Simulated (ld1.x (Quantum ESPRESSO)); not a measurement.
# Pseudopotential generation for At: PAW, LDA (PZ), scalar-relativistic.

Input for ld1.x (Quantum ESPRESSO) 7.5:

```
&input
   title='At', zed=85., rel=1, dft='PZ', iswitch=3,
   config='[Xe] 4f14 5d10 6s2 6p5',
   nld=4, rlderiv=2.25, eminld=-16.0, emaxld=5.0, deld=0.04
 /
 &inputp
   pseudotype=3, lpaw=.true., tm=.true., lloc=-1, rcloc=1.00,
   nlcc=.true., new_core_ps=.true., rcore=0.55,
   which_augfun='PSQ', rmatch_augfun=0.60,
   file_pseudopw='At.UPF', file_wfcaegen='ae.wfc', file_wfcncgen='nc.wfc', file_beta='beta', file_chi='chi', file_wfcusgen='us.wfc'
 /
8
6S  1  0   2.00   0.00  1.30  1.85  0.0
6S  1  0   0.00   1.35  1.30  1.85  0.0
6P  2  1   5.00   0.00  1.50  2.05  0.0
6P  2  1   0.00   1.85  1.50  2.05  0.0
5D  3  2  10.00   0.00  1.55  1.65  0.0
5D  3  2   0.00  -2.20  1.55  1.65  0.0
4F  4  3  14.00   0.00  0.65  0.75  0.0
4F  4  3   0.00  -12.50  0.65  0.75  0.0
 &test
   configts(1)='4f14 5d10 6s2 6p5'
 /
```

Command:

```bash
ld1.x < At.in > At.out
```

Output (shortened: banner, matrices, multipoles, cross overlaps and the repeated all-electron block are left out):

```
[... start of the log left out ...]
     s(4D/4D) =  1.000000  <r> =   0.4066  <r2> =    0.1906  r(max) =   0.3706
     s(4F/4F) =  1.000000  <r> =   0.4178  <r2> =    0.2072  r(max) =   0.3270
     s(5D/5D) =  1.000000  <r> =   1.1235  <r2> =    1.4504  r(max) =   0.9703
     s(6S/6S) =  1.000000  <r> =   1.9474  <r2> =    4.2769  r(max) =   1.7029
     s(6P/6P) =  1.000000  <r> =   2.6292  <r2> =    7.9520  r(max) =   2.1594

     ------------------------ End of All-electron run ------------------------

     --------------------- Generating PAW atomic setup --------------------

      Generating local potential from pseudized AE potential:
      Matching radius rcloc =   1.0000

      Local pseudo, rcloc= 1.007 Estimated cut-off energy=    24.57 Ry

      Computing core charge for nlcc:

       r > 0.55 : true rho core
      Core charge pseudized with two Bessel functions
      Integrated core pseudo-charge :  32.54
      Wfc-us  6S rcutus= 1.836  Estimated cut-off energy=    13.66 Ry
      Wfc-us  6S rcutus= 1.836  Estimated cut-off energy=    18.74 Ry
      Wfc-us  6P rcutus= 2.029  Estimated cut-off energy=    17.87 Ry
      Wfc-us  6P rcutus= 2.029  Estimated cut-off energy=    21.88 Ry
      Wfc-us  5D rcutus= 1.661  Estimated cut-off energy=    43.74 Ry
      Wfc-us  5D rcutus= 1.661  Estimated cut-off energy=    50.83 Ry
      Wfc-us  4F rcutus= 0.746  Estimated cut-off energy=   293.23 Ry
      Wfc-us  4F rcutus= 0.746  Estimated cut-off energy=   334.64 Ry
      l=   3 integral=    0.000084050 r(ikk)     1.072345970

 %%%%%%%%%%%%%%%%%%%%%%%%%%%%%%%%%%%%%%%%%%%%%%%%%%%%%%%%%%%%%%%%%%%%%%%%%%%%%%
     Error in routine compute_chi (1):
     chi too large beyond r_c
 %%%%%%%%%%%%%%%%%%%%%%%%%%%%%%%%%%%%%%%%%%%%%%%%%%%%%%%%%%%%%%%%%%%%%%%%%%%%%%

     stopping ...
```

The run stopped because the function χ = (ε − T − V_loc)φ does not vanish beyond the cutoff radius.

The run took about 0.1 s on one core of a shared server CPU.
